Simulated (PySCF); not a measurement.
**From computed data to an observable: oscillator strength and radiative lifetime**

Al2(mu-H)2(F)4 (Al2F4H2), SMILES [F][AlH][F].[F][AlH][F] (of the two monomers; the molecule is their bridged dimer), neutral, multiplicity 1.

Geometry: B3LYP-D3(BJ)/def2-SVP. The isomer is the one that the SMILES or the coordinates give; other isomers of the formula were not compared.

TDA-LC-ωPBE/def2-SVPD (PySCF 2.14.0) puts the first singlet state with f over 0.02 at 9.21 eV (vertical), with the transition dipole (0.580, 0.000, 0.000) in atomic units.

Problem. Find the oscillator strength, the wavelength and the radiative lifetime that this transition would have in vacuum if emission retraced absorption.

Solution. 
|μ|² = 0.3364 au, so |μ| = 1.47 D. ΔE = 9.21/27.211 = 0.3385 hartree. f = (2/3) ΔE |μ|² = 0.076 (the program prints 0.076).
λ = 1239.84/9.21 = 135 nm; ν = 74284 cm⁻¹.
Einstein's coefficient A = 0.6670 ν² f s⁻¹ (ν in cm⁻¹) = 2.8e8 s⁻¹, so τ = 1/A = 3.6 ns. This state is S3; the lower singlets have f = 0.000, 0.000. The figure is the radiative limit of this one transition; relaxation, internal conversion, crossing to triplets and a medium change what is measured.
